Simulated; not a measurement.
Values are calculated unless marked as measured or tabulated.
All-electron atom: Ce III in [Xe] 4f2. Code: a radial shooting solver on a logarithmic mesh with Libxc functionals. Model: scalar-relativistic Kohn-Sham, PBEsol, spin-unpolarised, spherical densities, finite nucleus; Fermi nuclear charge, rms radius 4.8771 fm.

Normalised radial functions P(r) = r R(r), r in bohr:

| r | 3d |
|---|---|
| 0.001368 | 0.0000 |
| 0.001855 | 0.0001 |
| 0.002493 | 0.0001 |
| 0.003379 | 0.0003 |
| 0.00458 | 0.0008 |
| 0.006207 | 0.0018 |
| 0.008412 | 0.0041 |
| 0.01131 | 0.0092 |
| 0.01533 | 0.0206 |
| 0.02077 | 0.0454 |
| 0.02815 | 0.0970 |
| 0.03816 | 0.1984 |
| 0.0513 | 0.3773 |
| 0.06952 | 0.6784 |
| 0.09422 | 1.1072 |
| 0.1277 | 1.5965 |
| 0.1731 | 1.9677 |
| 0.2327 | 1.9949 |
| 0.3153 | 1.5838 |
| 0.4274 | 0.9199 |
| 0.5792 | 0.3599 |
| 0.785 | 0.0849 |
| 1.064 | 0.0105 |
| 1.43 | 0.0006 |
| 1.939 | 0.0000 |
| 2.627 | 0.0000 |
| 3.561 | 0.0000 |
| 4.826 | 0.0000 |
| 6.488 | 0.0000 |
| 8.793 | 0.0000 |
| 11.92 | 0.0000 |

3d: eigenvalue -875.26 eV, 0 radial nodes, <r> = 0.254 bohr, 90 % of the charge inside 0.396 bohr.

The calculation behind this took 0.1 s of wall time on one thread (processor not recorded).
